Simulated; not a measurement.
Values are calculated unless marked as measured or tabulated.
Pu3+, configuration [Rn] 5f4 6d1 (not the ground configuration). Code: a radial shooting solver on a logarithmic mesh with Libxc functionals. Model: Dirac Kohn-Sham, PBE, spin-unpolarised, spherical densities, finite nucleus; open shells are shared between the two j in proportion to 2j + 1; Fermi nuclear charge, rms radius 5.8948 fm.

Unscreened Slater integrals over Kohn-Sham orbitals (hartree). Large and small components are both included.

| integral | value |
|---|---|
| F0(6d5/2,6d5/2) | 0.37021 |
| F2(6d5/2,6d5/2) | 0.20016 |
| F4(6d5/2,6d5/2) | 0.13491 |
| F0(6d5/2,6d3/2) | 0.37675 |
| F2(6d5/2,6d3/2) | 0.20333 |
| G2(6d5/2,6d3/2) | 0.20289 |
| G4(6d5/2,6d3/2) | 0.13677 |
| F0(6d5/2,5f7/2) | 0.44856 |
| F2(6d5/2,5f7/2) | 0.15726 |
| F4(6d5/2,5f7/2) | 0.085689 |
| G1(6d5/2,5f7/2) | 0.089183 |
| G3(6d5/2,5f7/2) | 0.068890 |
| G5(6d5/2,5f7/2) | 0.052528 |
| F0(6d5/2,5f5/2) | 0.45019 |
| F2(6d5/2,5f5/2) | 0.15452 |
| F4(6d5/2,5f5/2) | 0.083311 |
| G1(6d5/2,5f5/2) | 0.083589 |
| G3(6d5/2,5f5/2) | 0.065478 |
| G5(6d5/2,5f5/2) | 0.050158 |
| F0(6d3/2,6d3/2) | 0.38377 |
| F2(6d3/2,6d3/2) | 0.20729 |
| F0(6d3/2,5f7/2) | 0.46239 |
| F2(6d3/2,5f7/2) | 0.16771 |
| G3(6d3/2,5f7/2) | 0.076919 |
| G5(6d3/2,5f7/2) | 0.058300 |
| F0(6d3/2,5f5/2) | 0.46418 |
| F2(6d3/2,5f5/2) | 0.16495 |
| G1(6d3/2,5f5/2) | 0.095476 |
| G3(6d3/2,5f5/2) | 0.073294 |
| F0(5f7/2,5f7/2) | 0.72042 |
| F2(5f7/2,5f7/2) | 0.35866 |
| F4(5f7/2,5f7/2) | 0.23380 |
| F6(5f7/2,5f7/2) | 0.17143 |
| F0(5f7/2,5f5/2) | 0.72846 |
| F2(5f7/2,5f5/2) | 0.36275 |
| F4(5f7/2,5f5/2) | 0.23655 |
| G2(5f7/2,5f5/2) | 0.36232 |
| G4(5f7/2,5f5/2) | 0.23632 |
| G6(5f7/2,5f5/2) | 0.17332 |
| F0(5f5/2,5f5/2) | 0.73677 |
| F2(5f5/2,5f5/2) | 0.36721 |
| F4(5f5/2,5f5/2) | 0.23960 |

Run time: the calculation behind this took 0.21 s of wall time on one thread (processor not recorded).
